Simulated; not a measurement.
Spin states of B(Me)3, started from a rough parent molecule geometry. Each multiplicity (1, 3) was relaxed separately from this start (or a copy with other small noise):

```xyz
13

B      0.0163    -0.0045    -0.0158
C      1.5320    -0.1757    -0.3694
H      1.8924    -1.1116    -0.2054
H      2.1475     0.5390     0.2266
H      1.7007     0.1348    -1.4103
C     -0.5496    -0.6647     1.3385
H     -1.1654    -1.5388     1.0708
H     -1.1870    -0.0150     1.8729
H      0.2203    -1.0271     1.9965
C     -0.9581     0.8430    -0.9000
H     -1.9803     0.9793    -0.5288
H     -1.1255     0.2739    -1.8762
H     -0.5432     1.7673    -1.1994
```

Charge 0. Energies are electronic, without zero-point terms. Runs at multiplicity 5 are not shown (unconverged, doubtful or too high), so this orders the listed states alone. The multiplicity alone is fixed; the spatial state is the one that the search reached.

### Question
Give the order of the spin states from PBE0/def2-TZVP (unrestricted).

### Answer
Singlet < triplet. The singlet lies lowest; the triplet follows 102.5 kcal/mol above it.

| state | ΔE (kcal/mol) | <S²> | point group | bonding | Hessian |
|---|---|---|---|---|---|
| singlet | 0.0 | 0.00 | C1 | same bonds, trigonal planar | minimum |
| triplet | 102.5 | 2.01 | Cs | same bonds, pyramidal, angles summing to 329° | minimum |

- singlet: distances B1–C2 1.569 Å, B1–C6 1.569 Å, B1–C10 1.570 Å; angles at B1 120, 120, 120°.
- triplet: distances B1–C2 1.695 Å, B1–C6 1.694 Å, B1–C10 1.568 Å; angles at B1 91, 119, 119°.
